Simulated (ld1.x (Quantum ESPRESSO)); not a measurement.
Lr: excitation energies, all-electron against PAW

```json
{
 "Element": "Lr",
 "Generator": "ld1.x (Quantum ESPRESSO) 7.5",
 "Type": "PAW",
 "Functional": "PBE",
 "Relativity": "scalar-relativistic",
 "Frozen core": "[Xe] 4f14 5d10 5f14",
 "Valence charge": "11",
 "Reference configuration": "6s2 6p6 6d1.5 7s1.5 7p0",
 "Partial waves": "6s (bound): rcut 1.70, rcutus 1.80 bohr; 7s (bound): rcut 1.70, rcutus 1.80 bohr; 6p (bound): rcut 2.00, rcutus 2.35 bohr; 7p (bound, empty): rcut 2.00, rcutus 2.35 bohr; 6d (bound): rcut 2.80, rcutus 3.80 bohr; 6d channel at 0.6 Ry: rcut 2.80, rcutus 3.80 bohr",
 "Local potential": "all-electron potential smoothed inside 1.45 bohr (lloc = -1)",
 "Core correction": "Bessel-smoothed model core inside 1.00 bohr",
 "Augmentation charge": "GAUSS, radius 1.50 bohr"
}
```

Energies are relative to the spin-unpolarised reference configuration 6s2 6p6 6d1.5 7s1.5 7p0; without spin polarisation the order of configurations can differ from experiment. Not all tests gave a result: test run stopped at test 5 of 7 (negative rho).

Its overlap operator is not positive definite in a basis up to 400 Ry (lowest eigenvalue s -0.29, p -0.18, d -2.68), so the file is unfit for use: the generalised eigenproblem breaks down once the basis is large enough, and its test numbers describe a broken file.

| valence configuration | charge | ΔE all-electron (eV) | error AE − PS (meV) |
| --- | --- | --- | --- |
| 6s2 6p6 6d1 7s2 7p0 | 0 | -1.949 | -22 |
| 6s2 6p6 6d1 7s1 7p0 | +1 | 6.042 | -43 |
| 6s2 6p6 6d1 7s0 7p0 | +2 | 20.233 | -64 |
| 6s2 6p6 6d1 7s0 7p1 | +1 | 11.433 | -33 |

The ghost test of this file was not conclusive.

Timing: the run behind this took 3.1 s of wall time on one thread (processor not recorded).
